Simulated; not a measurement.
Reaction (redistribution): `[OH][Ga]([F])[F]` + `C[N](C)[Ge][N](C)C` → `C[N](C)[Ga]([OH])[F]` + `C[N](C)[Ge][F]`

Program: an electronic-structure code. Geometries: PBE0-D4/def2-TZVP. ΔE: electronic, gas phase. CBS: MP2 limit from def2 TZ/QZ plus the TZ coupled-cluster correction, frozen cores. DFT in def2-TZVPP. B3LYP here is the variant with VWN-RPA as its local correlation; programs differ in this. For Ga, Ge outer-core shells are correlated without core-valence functions, which leaves a few kJ/mol of doubt a bond. Scalar relativity is left out up to krypton. One conformer a species, not always the lowest.

```json
{"level": "B3LYP-D4", "ΔE (kcal/mol)": "-12.4"}
{"level": "HF/def2-TZVPP", "ΔE (kcal/mol)": "-13.4"}
```

Task: What does CCSD(T)/CBS give? (Estimate.)

Result: Computed: -12.0 kcal/mol. The listed levels differ from it by -0.4, -1.4 kcal/mol.

Largest T1 diagnostic among the species: 0.015.

The D4 term adds +1.7 kcal/mol with B3LYP and +1.0 kcal/mol with PBE0; it sums over pairs of atoms, weighted by their polarisabilities, and B3LYP, whose exchange is more repulsive, gets the larger term. In def2-TZVPP, CCSD(T) changes the Hartree–Fock value by +3.4 kcal/mol (the triples alone add +0.8 kcal/mol) and MP2 changes it by +4.3 kcal/mol.

CCSD(T)/CBS has its own doubt, a few kJ/mol and more with outer-core shells, so smaller differences from it don't rank the levels.

Wall times of runs on species here (5 to 19 atoms): PBE0-D4/def2-TZVPP single point (4 runs), 1.1 to 8 s each on 2 to 4 threads, plus one NVIDIA H100 GPU for 2 of the runs; PBE0-D4/def2-TZVP vibrational analysis (2 runs), 33 s to 1.9 min each on 4 threads. They ran on various AMD EPYC, Arm Neoverse and Intel Xeon processors. The hosts and some GPUs were shared with other jobs. The program was a development build.
